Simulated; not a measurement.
`B[Si](C)(C)S` + H₂ → `B[SiH](C)S` + CH₄ at 298.15 K and 1 bar (hydrogenolysis of the Si–C bond).

Calculated with an electronic-structure code (gas phase, PBE0-D4/def2-TZVP geometries, no zero-point term in ΔE). CCSD(T)/CBS adds triple-zeta CCSD(T) − MP2 to the extrapolated MP2 energy (def2 sets, frozen cores). This one scheme is used for every species. Each species was taken in one conformer, which may not be the lowest. Close contacts that the SMILES don't draw, and that count in the energies: S···B 2.08 Å in `B[Si](C)(C)S`.

| species | CCSD(T)/CBS energy (Eh) | H − E (kJ/mol) | S (J/(mol·K)) |
| --- | --- | --- | --- |
| `B[Si](C)(C)S` | -793.20065 | 302.8 | 369.8 |
| H₂ | -1.17544 | 35.1 | 130.4 |
| `B[SiH](C)S` | -753.91453 | 219.7 | 354.6 |
| CH₄ | -40.46206 | 127.4 | 186.2 |

H − E and S are ideal-gas, rigid-rotor, harmonic terms from PBE0-D4/def2-TZVP, for one conformer and one mirror image of each species. For small species the MP2-based limit differs from directly extrapolated CCSD(T) by up to some mEh (0.8 for H₂); such offsets cancel only in part. 1 Eh = 2625.50 kJ/mol, R = 8.31446 J/(mol·K).

Task: By hand: ΔE, ΔH, ΔS and ΔG.

Result: ΔE = (-753.91453) + (-40.46206) − (-793.20065) − (-1.17544) = -0.00050 Eh = -1.3 kJ/mol. Δ(H − E) = 219.7 + 127.4 − 302.8 − 35.1 = 9.2, so ΔH = 7.9 kJ/mol. ΔS = 354.6 + 186.2 − 369.8 − 130.4 = 40.6 J/(mol·K). ΔG = 7.9 − 298.15 × (40.6)/1000 = -4.2 kJ/mol.

Task: By hand: the equilibrium constant, and the temperature at which ΔG would vanish if ΔH and ΔS stayed fixed.

Result: log₁₀ K = −ΔG/(RT ln 10) = 0.7. ΔG = 0 at ΔH/ΔS = 195 K, though so small a ΔH makes that figure unsure.

TΔS isn't small against ΔH here. The sign of ΔG lies within the doubt. A doubt of 5 kJ/mol in ΔE shifts log₁₀ K by 0.9 here. Other conformers and mirror images would add mixing entropy, several J/(mol·K) or more a flexible species. These are equilibria of isolated gas molecules and say nothing of rates. Largest T1 diagnostic: 0.011 (customary marks: 0.02 for closed shells, 0.045 for open ones).

Wall-clock times of runs on species here (2 to 14 atoms): PBE0-D4/def2-TZVP relaxation (4 runs), 0.15 s to 1.8 min each; PBE0-D4/def2-TZVP vibrational analysis (4 runs), 0.15 s to 5.8 min each. They ran on 2 to 4 threads of Arm Neoverse N1 or Arm Neoverse V1 (where recorded). Some hosts were shared, and the program was a development build.
